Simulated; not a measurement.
The gradient vanishes at this geometry of [YF2]+ (point group D∞h).

```xyz
3

Y      0.0000     0.0000     0.0000
F      0.0000     0.0000     1.9718
F      0.0000     0.0000    -1.9718
```
Charge +1, spin multiplicity 1.

**Question.** Is this stationary point a minimum or a saddle point for PBE/def2-TZVP with def2 ECPs, restricted? Give the evidence from the Hessian.

**Answer.** Saddle of order 2, 159i, 159i cm⁻¹. Modes (cm⁻¹): 159i, 159i, 614, 634. The lowest imaginary mode moves mainly F2, F3. Stepping along it and relaxing lowers the energy by 15.7 kcal/mol: the bonds are kept, in a shape that is bent, 110° (that point against this one: F–Y 1.92 against 1.97 Å; sorted bond angles differing by up to 70°), and the point group is then C2v (minimum).
